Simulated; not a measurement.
Species: Pa II. Configuration: [Rn] 5f2 7s2.

Method: scalar-relativistic Kohn-Sham, BLYP, spin-unpolarised, spherical densities, finite nucleus; Fermi nuclear charge, rms radius 5.6995 fm; computed with a radial shooting solver on a logarithmic mesh with Libxc functionals.

Energy parts (eV):
part                       energy
total                  -739921.97
kinetic                 865256.79
electron-nucleus      -1867969.99
Hartree                 275402.80
exchange-correlation    -12611.58

Orbitals (lengths in bohr, moments of r in powers of bohr):
orbital  occ.  eigenvalue (eV)       <r^4>      <r^2>
1s          2        -112905.0   2.077e-07  0.0002701
2s          2        -21030.68  0.00002860   0.004041
2p          6        -17550.89  0.00002573   0.003591
3s          2        -5294.620    0.001010    0.02588
3p          6        -4325.307    0.001194    0.02762
3d         10        -3466.932   0.0009207    0.02299
4s          2        -1343.800     0.02056     0.1199
4p          6        -1026.839     0.02841     0.1396
4d         10        -702.0033     0.03593     0.1527
4f         14        -355.8747     0.04254     0.1539
5s          2        -301.2372      0.3793     0.5199
5p          6        -203.8937      0.6266     0.6618
5d         10        -100.0937       1.325     0.9344
5f          2          -9.2782       21.44      3.028
6s          2         -52.6846       9.209      2.535
6p          6         -29.3377       22.10      3.852
6d          0          -8.4852       171.2      10.05
7s          2          -9.6304       364.8      15.82
7p          0          -5.6059        1131      27.71

The highest occupied level is 5f at -9.278 eV. For comparison, the ionisation energy in NIST's Atomic Spectra Database is 11.9 eV (semi-empirical). In exact Kohn-Sham theory the highest level is minus the ionisation energy, but local and semilocal functionals leave it too shallow, through self-interaction and a potential that decays too fast; potentials with the right tail come closer. The electron density at the nucleus is 6.301e+06 e/bohr^3 (large components only). The density falls to 0.001 e/bohr^3 at r = 5.03 bohr. Summed over all electrons, <r^2> = 85.46 bohr^2, which gives a Langevin (diamagnetic) susceptibility term of -67.7 x 10^-6 cm^3/mol.

Beside tabulated values, note that spin-unpolarised runs miss the spin-polarisation part of the exchange energy of open shells, and scalar-relativistic runs lack spin-orbit coupling.

Run time: the run behind this needed 0.19 s of wall time on one thread of Arm Neoverse V2. The host was shared with other jobs.
